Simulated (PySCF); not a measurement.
Input for PySCF:
```python
from pyscf import gto, scf, dft

mol = gto.M(
    atom='''
C     0.27236014   -1.00195734    0.56516932
C     1.19099687   -0.19044326   -0.01759859
N     0.51940717    0.85249222   -0.56329251
C    -0.75970702    0.68408123   -0.32290162
N    -0.96357796   -0.45087572    0.37351811
H     2.25307636   -0.28200407   -0.07977545
H    -1.53106846    1.35703366   -0.63791490
H    -1.83471236   -0.83642890    0.69809648
''',
    basis='cc-pvdz',
    spin=1,
    verbose=4,
)

mf = dft.UKS(mol)
mf.xc = 'pbe'
mf = mf.density_fit(auxbasis='def2-universal-jkfit')
mf.kernel()
```

Question: What does this run give for the Mulliken (on the basis functions themselves) charges in atom order, number of basis functions, dipole moment?

Answer: 
```
Property                                                                                                                                Value
------------------------------------------------------------------  -------------------------------------------------------------------------
Mulliken (on the basis functions themselves) charges in atom order  C1 -0.11, C2 0.06, N3 -0.18, C4 0.13, N5 0.00, H6 -0.01, H7 0.01, H8 0.10
number of basis functions                                                                                                                  85
dipole moment                                                                                                                          2.86 D
```

These values belong to the state on which the SCF converged, which isn't shown to be the lowest.
